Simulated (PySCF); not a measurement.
Be (SMILES [Be]), singlet.

The PySCF input:
```python
from pyscf import gto, scf, dft

mol = gto.M(
    atom='''
Be    0.000000    0.000000    0.000000
''',
    basis='def2-tzvp',
    charge=0,
    spin=0,
    verbose=5,
)

mf = dft.RKS(mol)
mf.xc = 'lda,vwn'
mf = mf.density_fit(auxbasis='def2-universal-jkfit')
mf.kernel()
```

Problem. Predict the HOMO-LUMO gap from PySCF with DF-SVWN5/def2-TZVP.

Solution. 3.54 eV

Problem. What total energy does DF-SVWN5/def2-TZVP give?

Solution. -14.4457 Eh

Problem. What HOMO energy does DF-SVWN5/def2-TZVP give?

Solution. -5.60 eV
